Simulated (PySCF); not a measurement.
C₁₂H₁₄O.
Cartesian coordinates in Å at the PBE0-D3(BJ)/def2-SVP level; atoms count from 1:
```xyz
27
C12H14O angstrom
C     -3.0856    0.6686    1.2236
C     -3.0101    0.1791   -0.2263
C     -4.2770   -0.5419   -0.6518
C     -1.7848   -0.7095   -0.3855
O     -1.8804   -1.9138   -0.5054
C     -0.4681   -0.0254   -0.3587
C      0.6697   -0.7415   -0.4196
C      2.0423   -0.2489   -0.4118
C      2.3664    1.1182   -0.3538
C      3.6913    1.5343   -0.3468
C      4.7245    0.5953   -0.3968
C      4.4214   -0.7636   -0.4552
C      3.0934   -1.1793   -0.4630
H     -2.1705    1.1953    1.5347
H     -3.9330    1.3586    1.3537
H     -3.2323   -0.1820    1.9078
H     -2.8484    1.0623   -0.8721
H     -5.1574    0.1051   -0.5213
H     -4.2263   -0.8522   -1.7055
H     -4.4183   -1.4528   -0.0519
H     -0.4602    1.0666   -0.2921
H      0.5395   -1.8287   -0.4831
H      1.5693    1.8637   -0.3158
H      3.9248    2.6006   -0.3022
H      5.7658    0.9260   -0.3908
H      5.2242   -1.5035   -0.4954
H      2.8537   -2.2447   -0.5091
```

NICS = −σ at a ghost point: NICS(0) at the centroid of the ring atoms, NICS(1) 1 Å to either side along the normal of their mean plane, zz for the tensor component along that normal. Level: GIAO HF/pcSseg-1 (PySCF, non-relativistic, gas phase) on the PBE0-D3(BJ)/def2-SVP geometry, one conformer.

Ring bond lengths (Å): C8–C9 1.406, C9–C10 1.389, C10–C11 1.397, C11–C12 1.394, C12–C13 1.392, C13–C8 1.405.

Q: What do the NICS probes read (ppm)?

A: 
| ring | type | NICS(0) | NICS(1), two faces | NICS(1)zz, two faces | rms pucker (Å) | centre to ring atoms, mean (Å) |
| --- | --- | --- | --- | --- | --- | --- |
| C8–C9–C10–C11–C12–C13 | 6-membered carbocycle; formal bonds all aromatic | -9.3 | -12.0 / -12.0 | -29.4 / -29.5 | 0.00 | 1.40 |

Q: What can be read from them?

A: 
- C8–C9–C10–C11–C12–C13: mean NICS(1)zz -29.4 ppm, shielded. For a flat ring without four-coordinate atoms the NICS criterion counts such a value as aromatic.

Q: And the bond-length index? HOMA takes Krygowski's 1993 parameters.

A: 
- C8–C9–C10–C11–C12–C13: HOMA 0.97 = 1 − EN − GEO, with mean bond length 1.397 Å, EN = α(Ropt − mean)² = 0.021 and GEO = α × variance = 0.011. The geometric and the magnetic index point the same way.

Q: At the second NICS(1) probe listed for ring C8–C9–C10–C11–C12–C13, 1 Å off the ring, how large is the induced field along the normal in 11.7 T applied along it?

A: NICSzz × B0 = -29.5 ppm × 11.7 T = -345 μT, against the applied field.

Q: What are the shieldings of the ring atoms and their hydrogens in the same run (means over atoms taken as equivalent)?

A: 
```tsv
atoms	environment	σ isotropic (ppm)
C8	substituted aromatic carbon	51.6
C9 (×2)	aromatic CH carbon	53.2
C10 (×2)	aromatic CH carbon	55.5
C11	aromatic CH carbon	51.6
H23 (×2)	aromatic hydrogen	23.73
H24 (×2)	aromatic hydrogen	24.10
H25	aromatic hydrogen	24.09
```

Q: How do the values depend on the level or the medium?

A: 
| level | NICS(0), C8–C9–C10–C11–C12–C13 | mean NICS(1)zz, C8–C9–C10–C11–C12–C13 |
| --- | --- | --- |
| HF/pcSseg-1, gas | -9.3 | -29.4 |
| PBE0/pcSseg-1, gas | -7.6 | -26.2 |

The geometry is the same throughout.

Wall-clock times with 27 atoms in the input: HF/pcSseg-1 NMR shielding, 17 s; PBE0/pcSseg-1 NMR shielding, 37 s. They ran on 2 threads of AMD EPYC 9R45. Each time covers all that its run computed. The machines were shared with other jobs.
